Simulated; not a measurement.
The numbers below are computed, except where a source is named.
Kinetic energies: the exact non-interacting value of the Kohn-Sham orbitals and orbital-free approximations, as 100 (|E| - |E exact|)/|E exact|, negative where the magnitude is too small. Species: Pd18+ [Ar] 3d10; Bk4+ [Rn] 5f7; Xe3+ [Kr] 4d10 5s2 5p3. Level of theory: non-relativistic Kohn-Sham, exchange-only LDA, spin-polarised, spherical densities, point nucleus (a radial shooting solver on a logarithmic mesh with Libxc functionals). Every spin shell is full or empty, so the densities are truly spherical. Functionals are evaluated on that one density, not self-consistently.

\begin{tabular}{lrrr}
functional & Pd18+ & Bk4+ & Xe3+ \\ \hline
exact (hartree) & 4804.83 & 29080.6 & 7221.45 \\
Thomas-Fermi & -5.46 & -4.32 & -5.19 \\
von Weizsacker & -55.94 & -66.83 & -59.49 \\
TF + vW & +38.61 & +28.84 & +35.32 \\
TF + vW/9 & -0.56 & -0.64 & -0.69 \\
TF + vW/5 & +3.36 & +2.31 & +2.91 \\
LC94 & +0.17 & +0.04 & +0.05 \\
APBEK & +0.22 & +0.06 & +0.10 \\
revAPBEK & +0.43 & +0.18 & +0.27 \\
Perdew 92 & -0.55 & -0.63 & -0.68 \\
Thakkar & -0.42 & -0.82 & -0.62 \\
Pearson & -0.92 & -0.77 & -0.92 \\
LKT & +20.81 & +14.81 & +18.60 \\
PG1 & +16.50 & +11.52 & +14.59 \\
DePristo-Kress & +0.03 & -0.19 & -0.12 \\
Ernzerhof & -0.20 & -0.45 & -0.43 \\
\end{tabular}

Run times: 3 timed runs behind this took 0.2 to 0.45 s of wall time each, on one thread (processor not recorded).
